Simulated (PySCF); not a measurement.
This PySCF input asks for the NMR shieldings of SMILES O=S(=O)([N-]S(=O)(=O)C(F)F)C(F)F, [C2H2F4NO4S2]-; the geometry comes from GFN2-xTB.

```python
import basis_set_exchange as bse
import numpy as np
from pyscf import gto, dft
from pyscf.prop import nmr

atoms = """
O     1.235710    2.394993   -0.665323
S     0.679577    1.197837   -0.105429
O    -0.375772    1.380859    0.865126
N     0.304005    0.161305   -1.238032
S    -0.484689   -1.093524   -0.688821
O    -0.650604   -2.087560   -1.708715
O     0.016967   -1.564974    0.582142
C    -2.202224   -0.456018   -0.292508
F    -3.007149   -1.493486    0.030953
F    -2.740085    0.117716   -1.387544
C     2.058778    0.381634    0.868852
F     3.071014    0.055190    0.040215
F     2.563610    1.260650    1.764191
H    -2.161904    0.262061    0.530145
H     1.688353   -0.508693    1.382837
"""
names = dict.fromkeys(["O", "S", "N", "C", "F", "H"], "pcSseg-1")
basis = {el: gto.basis.parse(bse.get_basis(n, elements=[el], fmt="nwchem")) for el, n in names.items()}
mol = gto.M(atom=atoms, basis=basis, charge=-1, verbose=0)
mf = dft.RKS(mol, xc="PBE0")
mf.grids.level = 2
mf.grids.alignment = dft.numint.BLKSIZE   # the property module wants whole blocks of grid points
mf.conv_tol = 1e-9
mf.kernel()

calc = nmr.RKS(mf)   # GIAO
C = mf.mo_coeff
Co = C[:, mf.mo_occ > 0]
resp = mf.gen_response(singlet=True, hermi=2)
def vind(x):   # induced exchange potential for any number of trial vectors
    d = np.einsum("pi,xij,qj->xpq", C, 2 * x.reshape(-1, C.shape[1], Co.shape[1]), Co, optimize=True)
    return np.einsum("xpq,pi,qj->xij", resp(d - d.transpose(0, 2, 1)), C, Co, optimize=True).ravel()
mo1, _ = nmr.rhf.solve_mo1(calc, with_cphf=vind)
sigma = calc.kernel(mo1)
for i, s in enumerate(sigma):   # ppm
    w = np.linalg.eigvalsh((s + s.T) / 2)
    print("%2d %-2s iso %8.1f  s11 %8.1f  s22 %8.1f  s33 %8.1f" % (i, mol.atom_pure_symbol(i), w.mean(), *w))
```

Task: Give the expected output.

Result: 
```
 0 O  iso    154.2  s11    116.8  s22    142.5  s33    203.3
 1 S  iso    204.2  s11     81.8  s22    209.6  s33    321.0
 2 O  iso    119.3  s11     95.1  s22    118.8  s33    143.9
 3 N  iso     91.2  s11     67.5  s22     70.1  s33    135.9
 4 S  iso    204.3  s11     82.0  s22    209.8  s33    321.2
 5 O  iso    154.4  s11    116.7  s22    142.9  s33    203.6
 6 O  iso    119.4  s11     94.9  s22    119.1  s33    144.3
 7 C  iso     59.4  s11     50.8  s22     59.9  s33     67.6
 8 F  iso    322.8  s11    227.8  s22    353.2  s33    387.5
 9 F  iso    316.3  s11    222.4  s22    352.5  s33    374.0
10 C  iso     59.3  s11     50.6  s22     59.7  s33     67.6
11 F  iso    316.2  s11    222.4  s22    352.4  s33    373.8
12 F  iso    322.7  s11    227.6  s22    353.1  s33    387.3
13 H  iso     24.4  s11     20.6  s22     23.2  s33     29.4
14 H  iso     24.4  s11     20.6  s22     23.2  s33     29.4
```

These numbers come from an equivalent density-fitted implementation of the same equations, which agrees with the script to about 0.01 ppm for H and up to a few tenths of a ppm for heavy atoms, so last digits may differ.

Task: Turn these shieldings into chemical shifts. Scale: ¹⁷O (σ = 336.08 ppm) against H2O; CS2 for ³³S (σ = 503.73 ppm); ¹⁵N (σ = 267.73 ppm) against NH3; ¹³C (σ = 186.93 ppm), ¹H (σ = 31.72 ppm) against TMS; ¹⁹F (σ = 170.95 ppm) against CFCl3 (reference shieldings calculated alike).

Result: Averaging equivalent atoms: O 0/2/5/6: 199.3; S 1/4: 299; N 3: 176.6; C 7/10: 127.5; F 8/9/11/12: -148.5; H 13/14: 7.32 ppm. Unscaled 19F shifts against computed CFCl3 carry errors that often reach 10 to 50 ppm. Experimental scales use liquid or dissolved standards, which lie at an offset from isolated NH3 (liquid NH3: subtract about 20 ppm) and H2O (liquid H2O: subtract about 36 ppm). Unscaled 15N shifts of sp2 nitrogen come out 20 to 40 ppm too high even then.

Size and cost of the density-fitted run: 245 basis functions, of the order of 2.7 core-minutes.
